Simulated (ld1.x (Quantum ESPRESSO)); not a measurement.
## PBEsol PAW dataset for tungsten (W), fully relativistic all-electron reference.

| Item | Value |
| --- | --- |
| Element | W (Z = 74) |
| Generator | ld1.x (Quantum ESPRESSO) 7.5 |
| Type | PAW |
| Functional | PBEsol |
| Relativity | fully relativistic |
| Frozen core | [Kr] 4d10 4f14 5s2 |
| Valence charge | 12 |
| Reference configuration | 5p6 5d4 6s1.5 6p0 (charge +0.5) |
| Partial waves | 6s (bound): rcut 2.55, rcutus 2.95 bohr; 6s channel at 1.55 Ry: rcut 2.55, rcutus 2.95 bohr; 5p (bound): rcut 1.75, rcutus 2.05 bohr; 6p (bound, empty): rcut 1.75, rcutus 2.05 bohr; 5d (bound): rcut 2.25, rcutus 2.60 bohr; 5d channel at 1.25 Ry: rcut 2.25, rcutus 2.60 bohr; 5f channel at -0.1 Ry: rcut 2.05, rcutus 2.20 bohr; 5f channel at 2.65 Ry: rcut 2.05, rcutus 2.20 bohr |
| Local potential | all-electron potential smoothed inside 2.20 bohr (lloc = -1) |
| Core correction | Bessel-smoothed model core inside 0.95 bohr |
| Augmentation charge | BESSEL, radius 1.55 bohr |

Open shells are filled in proportion to 2j + 1 (rel_dist='average').

All-electron outer shells of the reference configuration (PBEsol, scalar-relativistic, ld1.x):

```json
{"shell": "5p", "level (eV)": "-46.84", "outermost node (bohr)": "0.57", "outermost maximum (bohr)": "1.09"}
{"shell": "4f", "level (eV)": "-36.84", "outermost node (bohr)": "–", "outermost maximum (bohr)": "0.43"}
{"shell": "6s", "level (eV)": "-8.90", "outermost node (bohr)": "1.28", "outermost maximum (bohr)": "2.61"}
{"shell": "5d", "level (eV)": "-8.02", "outermost node (bohr)": "0.63", "outermost maximum (bohr)": "1.49"}
{"shell": "6p", "level (eV)": "-3.95", "outermost node (bohr)": "1.53", "outermost maximum (bohr)": "3.48"}
```

(1) Does this generation succeed?

Answers

(1) No. ld1.x (Quantum ESPRESSO) 7.5 stopped with "compute_chi: n is too large": near the origin the numerical χ = (ε − T − V_loc)φ did not join its small-r series within 0.05 bohr.

Time and hardware: the calculation behind this lasted 0.16 s of wall time on one thread (processor not recorded).
